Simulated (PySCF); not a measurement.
# Indirect couplings

Geometry:
```tsv
atom	x (Å)	y (Å)	z (Å)
Ti1	-0.030	0.099	-1.277
C2	-1.188	-0.063	0.773
C3	-0.356	1.079	0.856
C4	0.988	0.646	0.791
C5	0.987	-0.769	0.684
C6	-0.356	-1.206	0.676
H7	-2.278	-0.061	0.745
H8	-0.697	2.113	0.888
H9	1.870	1.283	0.776
H10	1.868	-1.398	0.565
H11	-0.696	-2.232	0.546
F12	1.544	-0.017	-2.030
F13	-0.688	1.606	-1.875
F14	-0.988	-1.126	-2.075
```

Indirect spin–spin couplings were computed at PBE/pcJ-1 (pcSseg-1 on Ti) (spin–dipole term only in couplings to heteroatoms) (PySCF 2.14) on a PBE0-D3(BJ)/def2-SVP structure, for the isolated molecule, without vibrational or relativistic corrections. Couplings are averaged over pairs made equivalent by symmetry, fast rotation or ring inversion, so a value needn't be that of the named pair in this geometry, while other rotamers aren't included; one pair stands for each set, and the list holds those of at least 1.5 Hz over up to four bonds, among pairs with at least one H or F atom (others weren't computed).

Isotopes: ¹³C, ¹H, ¹⁹F.

| pair | bonds | J (Hz) |
| --- | --- | --- |
| C2, H7 | 1 | ? |
| C2, H8 | 2 | 6.3 |
| F12, F13 | 2 | 146.6 |
| C2, H9 | 3 | 8.2 |
| H7, H8 | 3 | 3.6 |
| H7, H9 | 4 | ? |

Q: Estimate the withheld couplings, with signs.

A: 
- ¹J(C2,H7) = 170.9 Hz (bond length 1.090 Å)
- ⁴J(H7,H9) = 1.9 Hz

Cost: the PBE/pcJ-1 Ti:pcSseg-1 indirect spin-spin coupling run behind this (14 atoms in its input) took 76 s on one thread of Arm Neoverse V1, with a peak memory of 1.2 GiB. The host was shared, so the time is rough.
